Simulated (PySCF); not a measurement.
**Nd(Cp)(COT) at several levels of theory**

Computed with PySCF 2.14.0 (density fitting, no spin-orbit coupling) at the geometry relaxed with PBE:

```xyz
27
Nd(Cp)(COT) (singlet in the valence; each metal's 4f electrons, 3 of them, lie in its core potential, out of spins and levels)
Nd    0.0006    0.0000    0.0584
C     1.2140    0.0000    2.5433
C     0.3749    1.1547    2.5427
C    -0.9824    0.7136    2.5418
C    -0.9824   -0.7136    2.5418
C     0.3749   -1.1547    2.5427
H     2.3126    0.0000    2.5699
H     0.7144    2.1995    2.5691
H    -1.8712    1.3594    2.5669
H    -1.8712   -1.3594    2.5669
H     0.7144   -2.1995    2.5691
C     1.8633    0.0000   -1.8275
C     1.3177   -1.3176   -1.8274
C     0.0001   -1.8632   -1.8269
C    -1.3175   -1.3176   -1.8262
C    -1.8631    0.0000   -1.8263
C    -1.3175    1.3176   -1.8262
C     0.0001    1.8632   -1.8269
C     1.3177    1.3176   -1.8274
H     2.9629    0.0000   -1.7576
H     2.0952   -2.0951   -1.7573
H     0.0001   -2.9628   -1.7563
H    -2.0950   -2.0951   -1.7555
H    -2.9626    0.0000   -1.7552
H    -2.0950    2.0951   -1.7555
H     0.0001    2.9628   -1.7563
H     2.0952    2.0951   -1.7573
```

| level | basis | state | HOMO (eV) | gap (eV) | charge on Nd1 (e) | population of f-type functions on Nd1 (polarisation alone where 4f lies in the core) | dipole about the centre of mass (D) | largest force component (eV/Å) |
| --- | --- | --- | --- | --- | --- | --- | --- | --- |
| PBE | Nd lcecp-1-SVP with ECP49, C def2-SVP, H def2-SVP | singlet | -4.88 | 3.27 | 0.53 | 0.06 | 1.03 | 0.02 |
| M06-L | the same | singlet | -4.99 | 3.52 | 0.87 | 0.05 | 1.19 | 0.31 |
| BP86 | the same | singlet | -4.97 | 3.25 | 0.50 | 0.06 | 1.02 | 0.07 |
| PBE0 | the same | singlet | -5.70 | 4.89 | 0.78 | 0.06 | 1.21 | 0.30 |

In the lcecp rows the 4f levels are missing from HOMO and gap, and the state counts the valence alone.

Charges are Mulliken's, which hang on the basis. The relaxation used the grid (50, 194), these runs (75, 302) or, all-electron (x2c bases, spin-free X2C Hamiltonian), (99, 590).

Question: What does wB97X with Nd lcecp-1-SVP with ECP49, C def2-SVP, H def2-SVP give here?

Answer: state singlet, HOMO (eV) -7.58, gap (eV) 8.57, charge on Nd1 (e) 0.70, population of f-type functions on Nd1 (polarisation alone where 4f lies in the core) 0.06, dipole about the centre of mass (D) 1.32, largest force component (eV/Å) 0.34. Time: 48 s on 8 threads of Arm Neoverse V2, on a shared host, from an already converged density.

In the first row's basis the gap widens with exact exchange: 3.3 to 3.5 eV for BP86, PBE, M06-L (none); 4.9 eV for PBE0 (a fixed share); 8.6 eV for wB97X (rising or full at long range).

No frequency check is given that shows the relaxed geometry to be a minimum. An lcecp potential fixes the number of 4f electrons, so in runs with it no electron can move into or out of that shell.
